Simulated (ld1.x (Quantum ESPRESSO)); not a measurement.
Building the RRKJ potential for tellurium (Te) (LDA (PZ), fully relativistic).

```json
{
  "Element": "Te",
  "Generator": "ld1.x (Quantum ESPRESSO) 7.5",
  "Type": "norm-conserving RRKJ (Kleinman–Bylander form)",
  "Functional": "LDA (PZ)",
  "Relativity": "fully relativistic",
  "Frozen core": "[Ar] 3d10",
  "Valence charge": "24",
  "Reference configuration": "4s2 4p6 4d10 5s2 5p4",
  "Partial waves": "4s (bound): rc 0.85 bohr; 4p (bound): rc 1.35 bohr; 4d (bound): rc 1.40 bohr",
  "Local potential": "the d channel",
  "Core correction": "none",
  "rho0": "0.02"
}
```

Open shells are filled in proportion to 2j + 1 (rel_dist='average').

Occupied shells without a wave of their own: 5p, 5s. They enter only through the test configuration that unscreens the potential.

All-electron outer shells of the reference configuration (LDA (PZ), scalar-relativistic, ld1.x):

```json
{"shell": "3p", "level (eV)": "-803.47", "outermost node (bohr)": "0.13", "outermost maximum (bohr)": "0.29"}
{"shell": "3d", "level (eV)": "-560.31", "outermost node (bohr)": "–", "outermost maximum (bohr)": "0.24"}
{"shell": "4s", "level (eV)": "-163.99", "outermost node (bohr)": "0.38", "outermost maximum (bohr)": "0.70"}
{"shell": "4p", "level (eV)": "-114.19", "outermost node (bohr)": "0.38", "outermost maximum (bohr)": "0.74"}
{"shell": "4d", "level (eV)": "-41.70", "outermost node (bohr)": "0.36", "outermost maximum (bohr)": "0.81"}
{"shell": "5s", "level (eV)": "-15.36", "outermost node (bohr)": "0.91", "outermost maximum (bohr)": "1.77"}
{"shell": "5p", "level (eV)": "-6.12", "outermost node (bohr)": "1.00", "outermost maximum (bohr)": "2.17"}
```

(1) What does a ghost test show?

(2) Tests: 4s2 4p6 4d10 5s2 5p3; 4s2 4p6 4d10 5s2 5p2; 4s2 4p6 4d10 5s2 5p1; 4s1 4p6 4d10 5s2 5p4; 4s2 4p5 4d10 5s2 5p4; 4s2 4p6 4d10 5s2 5p3.5; 4s2 4p6 4d10 5s2 5p4.3. Which has the largest error in its energy relative to the reference configuration, and how large is it?

Answers

(1) No extra level below or beside the all-electron valence levels (s, p1/2, p3/2, d3/2, d5/2, f tested).

(2) 4s2 4p6 4d10 5s2 5p1, with -1104 meV (all-electron minus pseudo) on +55.40 eV.

Run time: the calculation behind this took 2 s on one thread (processor not recorded).
